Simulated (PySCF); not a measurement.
Geometry:
```json
{"atom": "Ti1", "x (Å)": "0.277", "y (Å)": "0.153", "z (Å)": "0.195"}
{"atom": "C2", "x (Å)": "0.277", "y (Å)": "0.634", "z (Å)": "2.209"}
{"atom": "H3", "x (Å)": "-0.709", "y (Å)": "0.444", "z (Å)": "2.666"}
{"atom": "H4", "x (Å)": "0.524", "y (Å)": "1.703", "z (Å)": "2.328"}
{"atom": "H5", "x (Å)": "1.034", "y (Å)": "0.023", "z (Å)": "2.729"}
{"atom": "C6", "x (Å)": "2.173", "y (Å)": "0.600", "z (Å)": "-0.507"}
{"atom": "H7", "x (Å)": "2.268", "y (Å)": "0.362", "z (Å)": "-1.580"}
{"atom": "H8", "x (Å)": "2.914", "y (Å)": "0.007", "z (Å)": "0.055"}
{"atom": "H9", "x (Å)": "2.378", "y (Å)": "1.674", "z (Å)": "-0.362"}
{"atom": "O10", "x (Å)": "-0.879", "y (Å)": "1.199", "z (Å)": "-0.619"}
{"atom": "C11", "x (Å)": "-1.927", "y (Å)": "1.733", "z (Å)": "-1.343"}
{"atom": "H12", "x (Å)": "-1.880", "y (Å)": "1.421", "z (Å)": "-2.402"}
{"atom": "H13", "x (Å)": "-1.897", "y (Å)": "2.836", "z (Å)": "-1.312"}
{"atom": "H14", "x (Å)": "-2.901", "y (Å)": "1.408", "z (Å)": "-0.935"}
{"atom": "O15", "x (Å)": "0.045", "y (Å)": "-1.583", "z (Å)": "0.056"}
{"atom": "C16", "x (Å)": "-0.356", "y (Å)": "-2.877", "z (Å)": "-0.217"}
{"atom": "H17", "x (Å)": "0.445", "y (Å)": "-3.433", "z (Å)": "-0.733"}
{"atom": "H18", "x (Å)": "-1.253", "y (Å)": "-2.892", "z (Å)": "-0.861"}
{"atom": "H19", "x (Å)": "-0.596", "y (Å)": "-3.416", "z (Å)": "0.717"}
```

Geometry: PBE0-D3(BJ)/def2-SVP; GIAO absolute shieldings from PySCF 2.14.0 with density-fitted response routines, gas phase, non-relativistic, averaged over equivalent atoms.

At PBE0/pcSseg-1 (pcSseg-2 on Ti) (235 basis functions, 2.9 min wall time on 1 thread of an Intel Xeon, shared host):
```tsv
atoms	σ (ppm)
Ti1	-895.4
C11/C16	119.4
C2/C6	135.8
H12/H13/H14/H17/H18/H19	26.97
H3/H4/H5/H7/H8/H9	30.44
O10/O15	66.9
```

Problem. Estimate the result of repeating the calculation with PBE/pcSseg-1 (pcSseg-2 on Ti).

Solution. 
```csv
atoms,σ at PBE/pcSseg-1 (pcSseg-2 on Ti),change
Ti1,-978.7,-83.3
C11/C16,112.4,-7.0
C2/C6,133.3,-2.5
H12/H13/H14/H17/H18/H19,26.68,-0.29
H3/H4/H5/H7/H8/H9,30.23,-0.21
O10/O15,44.6,-22.3
```

The largest change is at Ti1 (Ti bonded to 2 C, 2 O). Cost: 235 basis functions, 2.9 min wall time on 1 thread of an Intel Xeon, shared host.
